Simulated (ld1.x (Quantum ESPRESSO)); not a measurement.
# neodymium: TM pseudisation with PBEsol, scalar-relativistic reference atom.

- Element: Nd
- Generator: ld1.x (Quantum ESPRESSO) 7.5
- Type: norm-conserving Troullier–Martins (Kleinman–Bylander form)
- Functional: PBEsol
- Relativity: scalar-relativistic
- Frozen core: [Xe]
- Valence charge: 6
- Reference configuration: 4f4 5d0 6s1.75 6p0.25
- Partial waves: 6s (bound): rc 2.80 bohr; 6p (bound): rc 3.10 bohr; 5d (bound, empty): rc 2.75 bohr; 4f (bound): rc 0.80 bohr
- Local potential: all-electron potential smoothed inside 1.30 bohr (lloc = -2)
- Core correction: Bessel-smoothed model core inside 0.40 bohr

(1) Does this generation succeed?

Answers

(1) No. ld1.x (Quantum ESPRESSO) 7.5 stopped with "run_pseudo: Errors in PS-KS equation": the pseudo-atom solver did not find the valence states with the expected number of nodes, which is the usual sign of a ghost state.

Time and hardware: the run behind this lasted 0.59 s of wall time on one thread (processor not recorded).
